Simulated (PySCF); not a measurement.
PySCF input (TPSSh/def2-TZVPD):

```python
from pyscf import gto, scf, dft

mol = gto.M(
    atom='''
    C    -0.62794851    0.14455976    0.02211786
    N     0.49295516   -0.32648534   -0.03155171
    H    -1.02369726    1.16622664    0.09804423
    H     1.34070217    0.25181215   -0.00988943
    ''',
    basis='def2-tzvpd',
    charge=0,
    spin=1,
    verbose=4,
)

mf = dft.UKS(mol, xc='tpssh').density_fit(auxbasis='def2-universal-jkfit')
mf.grids.level = 3
mf.conv_tol = 1e-9
mf.max_cycle = 100
mf.max_memory = 1500
mf.kernel()
if not mf.converged:
    mf = mf.newton()
    mf.kernel(mf.make_rdm1())
for _ in range(2):
    mo, _, stable, _ = mf.stability(return_status=True)
    if stable:
        break
    mf.kernel(mf.make_rdm1(mo, mf.mo_occ))
mf.analyze()
```

Part of the output, from the last SCF cycle to the first lines of the spin populations:

```
Extra cycle  E= -94.0036563918293  delta_E= 1.01e-11  |g|= 7.73e-06  |ddm|= 1.18e-05
converged SCF energy = -94.0036563918293  <S^2> = 0.75643132  2S+1 = 2.006421
uhf_internal: lowest eigs of H = [0.22347092 0.27202857 0.34185985]
<class 'pyscf.df.df_jk.DFUKS'> wavefunction is stable in the internal stability analysis
**** SCF Summaries ****
Total Energy =                         -94.003656391829310
Nuclear Repulsion Energy =              28.317938511894482
One-electron Energy =                 -182.159194440919521
Two-electron Energy =                   59.837599537195729
Two-electron Coulomb Energy =           72.849692348915625
DFT Exchange-Correlation Energy =      -13.012092811719892
HOMO-LUMO gap [eV] =                     3.223749204451340
**** MO energy ****
                             alpha | beta                alpha | beta
MO #1   energy= -14.2692869874994  | -14.2661877026563  occ= 1 | 1
MO #2   energy= -10.1712998426053  | -10.1583035755415  occ= 1 | 1
MO #3   energy= -0.908021940726933 | -0.90067721784736  occ= 1 | 1
MO #4   energy= -0.599883831128302 | -0.575257099455754 occ= 1 | 1
MO #5   energy= -0.515318969117253 | -0.499653444795364 occ= 1 | 1
MO #6   energy= -0.353685157565743 | -0.338037320876716 occ= 1 | 1
MO #7   energy= -0.345616712345274 | -0.310957220633508 occ= 1 | 1
MO #8   energy= -0.199049509261037 | -0.0805789101492564 occ= 1 | 0
MO #9   energy= -0.0361989163644978 | -0.0178800733345383 occ= 0 | 0
MO #10  energy= 0.00985636388820289 | 0.0192907938715045 occ= 0 | 0
MO #11  energy= 0.0388324025067537 | 0.0473582359947484 occ= 0 | 0
MO #12  energy= 0.0777229072029968 | 0.0909272549916835 occ= 0 | 0
MO #13  energy= 0.121245130624553  | 0.126608256537876  occ= 0 | 0
MO #14  energy= 0.123824656243488  | 0.131336311306767  occ= 0 | 0
MO #15  energy= 0.142527438901243  | 0.15954718204023   occ= 0 | 0
MO #16  energy= 0.182388938231164  | 0.191123963302915  occ= 0 | 0
MO #17  energy= 0.19074073024933   | 0.199347079616042  occ= 0 | 0
MO #18  energy= 0.19898188675908   | 0.207848187497012  occ= 0 | 0
MO #19  energy= 0.224268345035884  | 0.235207175971627  occ= 0 | 0
MO #20  energy= 0.228888293467823  | 0.247086204583705  occ= 0 | 0
MO #21  energy= 0.252284681607755  | 0.26461494114578   occ= 0 | 0
MO #22  energy= 0.268336764249196  | 0.277810504205264  occ= 0 | 0
MO #23  energy= 0.269991619334322  | 0.279839590234539  occ= 0 | 0
MO #24  energy= 0.289739467682692  | 0.302375631594474  occ= 0 | 0
MO #25  energy= 0.361562456324425  | 0.370639230082619  occ= 0 | 0
MO #26  energy= 0.364798957923556  | 0.373165361813447  occ= 0 | 0
MO #27  energy= 0.37178650024444   | 0.380566587078438  occ= 0 | 0
MO #28  energy= 0.411106922596313  | 0.42971873214164   occ= 0 | 0
MO #29  energy= 0.424840438345313  | 0.432400819508152  occ= 0 | 0
MO #30  energy= 0.447577997240059  | 0.462030067167363  occ= 0 | 0
MO #31  energy= 0.473839302454993  | 0.485347934592633  occ= 0 | 0
MO #32  energy= 0.502655183119457  | 0.508134594355545  occ= 0 | 0
MO #33  energy= 0.530081571426217  | 0.547489965071509  occ= 0 | 0
MO #34  energy= 0.642947774846594  | 0.661874917463075  occ= 0 | 0
MO #35  energy= 0.653688119130698  | 0.666735801918719  occ= 0 | 0
MO #36  energy= 0.67448127078372   | 0.677795289855238  occ= 0 | 0
MO #37  energy= 0.677204543111011  | 0.681528338032546  occ= 0 | 0
MO #38  energy= 0.730505642932826  | 0.756430938135399  occ= 0 | 0
MO #39  energy= 0.781371209248707  | 0.7923347892085    occ= 0 | 0
MO #40  energy= 0.82880061833843   | 0.860331844474742  occ= 0 | 0
MO #41  energy= 0.863134440021433  | 0.87474915276847   occ= 0 | 0
MO #42  energy= 0.91460576073016   | 0.933355731785948  occ= 0 | 0
MO #43  energy= 0.921924603864081  | 0.938190023629358  occ= 0 | 0
MO #44  energy= 1.11921023813266   | 1.14041769046952   occ= 0 | 0
MO #45  energy= 1.15693921009039   | 1.17904601565635   occ= 0 | 0
MO #46  energy= 1.3201852608227    | 1.3301154298539    occ= 0 | 0
MO #47  energy= 1.33582708817056   | 1.34821286917775   occ= 0 | 0
MO #48  energy= 1.46446305908507   | 1.47589927932048   occ= 0 | 0
MO #49  energy= 1.54066977595399   | 1.56086294591498   occ= 0 | 0
MO #50  energy= 1.56849075841229   | 1.58565554515876   occ= 0 | 0
MO #51  energy= 1.5716487787949    | 1.60610250413076   occ= 0 | 0
MO #52  energy= 1.65209179794086   | 1.68374374175523   occ= 0 | 0
MO #53  energy= 1.70508017540824   | 1.73060151688275   occ= 0 | 0
MO #54  energy= 1.8292008639138    | 1.85547534873419   occ= 0 | 0
MO #55  energy= 1.84441276120874   | 1.86264186005916   occ= 0 | 0
MO #56  energy= 2.06358744147398   | 2.08908195586338   occ= 0 | 0
MO #57  energy= 2.06450676112657   | 2.09245663640029   occ= 0 | 0
MO #58  energy= 2.19610695552198   | 2.21347204217598   occ= 0 | 0
MO #59  energy= 2.31103484951466   | 2.34812149394584   occ= 0 | 0
MO #60  energy= 2.3764873449087    | 2.37926301368958   occ= 0 | 0
MO #61  energy= 2.40936778877357   | 2.43146435294787   occ= 0 | 0
MO #62  energy= 2.54043961921657   | 2.56329922632634   occ= 0 | 0
MO #63  energy= 2.67681147674387   | 2.70232480888544   occ= 0 | 0
MO #64  energy= 2.69333236855365   | 2.7269191049702    occ= 0 | 0
MO #65  energy= 2.75135771678161   | 2.78426194504744   occ= 0 | 0
MO #66  energy= 2.78009219624631   | 2.80241148041257   occ= 0 | 0
MO #67  energy= 2.92301184875372   | 2.95216554038299   occ= 0 | 0
MO #68  energy= 3.00809840408595   | 3.03937026971533   occ= 0 | 0
MO #69  energy= 3.03793172700377   | 3.08271107330513   occ= 0 | 0
MO #70  energy= 3.04685991532926   | 3.09024451324577   occ= 0 | 0
MO #71  energy= 3.11605523901331   | 3.16942036297942   occ= 0 | 0
MO #72  energy= 3.17925840022588   | 3.21843993277257   occ= 0 | 0
MO #73  energy= 3.36374334773672   | 3.3942955404862    occ= 0 | 0
MO #74  energy= 3.53235816582776   | 3.56928083408262   occ= 0 | 0
MO #75  energy= 3.59121278240196   | 3.61680470517346   occ= 0 | 0
MO #76  energy= 3.65301105348312   | 3.66899632580955   occ= 0 | 0
MO #77  energy= 3.9248534683248    | 3.96100769360382   occ= 0 | 0
MO #78  energy= 4.10082710091795   | 4.10946926784292   occ= 0 | 0
MO #79  energy= 4.20476099656996   | 4.23948476419447   occ= 0 | 0
MO #80  energy= 4.4149309694865    | 4.45868782078719   occ= 0 | 0
MO #81  energy= 4.5901570995628    | 4.60373560428377   occ= 0 | 0
MO #82  energy= 4.71243406757412   | 4.72304490475235   occ= 0 | 0
MO #83  energy= 4.75279392879177   | 4.7639638302675    occ= 0 | 0
MO #84  energy= 4.88446030651219   | 4.89225500617007   occ= 0 | 0
MO #85  energy= 5.10894949505361   | 5.13295544637381   occ= 0 | 0
MO #86  energy= 5.29212773952479   | 5.30839340440583   occ= 0 | 0
MO #87  energy= 5.36225808389458   | 5.37919207020444   occ= 0 | 0
MO #88  energy= 5.4895942329641    | 5.50520537064557   occ= 0 | 0
MO #89  energy= 5.51088782069769   | 5.54072212054269   occ= 0 | 0
MO #90  energy= 5.92490497608128   | 5.94709342365013   occ= 0 | 0
MO #91  energy= 22.433030440725    | 22.4524675199372   occ= 0 | 0
MO #92  energy= 32.3144190367907   | 32.3187618389814   occ= 0 | 0

To work with the spin densities directly, `use mulliken_meta_spin()` only printing them here.

 ** Mulliken spin pop alpha/beta on meta-lowdin orthogonal AOs **
 ** Mulliken Spin Density (per AO)  **
spin_pop of  0 C 1s       -0.00001
spin_pop of  0 C 2s        0.13561
spin_pop of  0 C 3s        0.00153
spin_pop of  0 C 4s        0.00013
spin_pop of  0 C 5s        0.00003
spin_pop of  0 C 6s       -0.00000
spin_pop of  0 C 2px       0.26701
```
